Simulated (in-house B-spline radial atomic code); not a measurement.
**Neutral fermium: [Xe] 4f14 5d10 (5f5/2)5 (5f7/2)7 6s2 (6p1/2)1 (6p3/2)4 7s2 (7g7/2)1 (an excited or competing configuration)**

Computed with an all-electron radial atomic-structure program (B-spline basis): Dirac-Hartree-Fock, average of the jj configuration, Fermi nucleus of rms radius 5.88517 fm.

Effective charges: Z_r = [3n² - l(l+1)]/(2<r>) from the radius, Z_e = n√(-2ε) from the energy, and Slater's rules. Values are occupation-weighted means over j. An effective charge above Z reflects the relativistic contraction of the inner shells.

| shell | electrons | ε (eV) | <r> (bohr) | Z_r | Z_e | Slater |
| --- | --- | --- | --- | --- | --- | --- |
| 1s | 2 | -143040 | 0.01201 | 124.95 | 102.54 | 99.70 |
| 2s | 2 | -27816 | 0.04946 | 121.30 | 90.43 | 95.85 |
| 2p | 6 | -22980 | 0.04713 | 106.09 | 82.19 | 95.85 |
| 3s | 2 | -7304.4 | 0.1293 | 104.41 | 69.51 | 88.75 |
| 3p | 6 | -5949.6 | 0.1344 | 93.01 | 62.73 | 88.75 |
| 3d | 10 | -4666.5 | 0.1248 | 84.17 | 55.56 | 78.85 |
| 4s | 2 | -2004.7 | 0.279 | 86.02 | 48.55 | 72.25 |
| 4p | 6 | -1550.6 | 0.3011 | 76.38 | 42.70 | 72.25 |
| 4d | 10 | -1068.9 | 0.3141 | 66.86 | 35.45 | 60.85 |
| 4f | 14 | -617.52 | 0.3046 | 59.09 | 26.95 | 49.45 |
| 5s | 2 | -485.74 | 0.5717 | 65.59 | 29.88 | 42.35 |
| 5p | 6 | -336.24 | 0.6419 | 56.86 | 24.86 | 42.35 |
| 5d | 10 | -169.37 | 0.7489 | 46.07 | 17.64 | 28.85 |
| 6s | 2 | -81.634 | 1.264 | 42.73 | 14.70 | 12.40 |
| 6p | 5 | -41.595 | 1.604 | 33.03 | 10.49 | 12.40 |
| 5f | 12 | -23.987 | 1.07 | 29.43 | 6.64 | 18.15 |
| 7s | 2 | -12.174 | 3.469 | 21.19 | 6.62 | 3.70 |
| 7g | 1 | -0.27769 | 63.49 | 1.00 | 1.00 | - |

The least bound orbital is 7g7/2 at -0.2777 eV, and it is also the most diffuse (<r> = 63.49 bohr). The part-filled 6p shell lies below the filled 7s shell in orbital energy.

For the 1s electron the small component carries 15.5 % of the norm, the zero-frequency Breit interaction raises the level by 687.5 eV, self-energy by 496.5 eV, and vacuum polarisation lowers it by 141.1 eV.

Cost: the run behind this needed 15 s on one thread (processor not recorded).
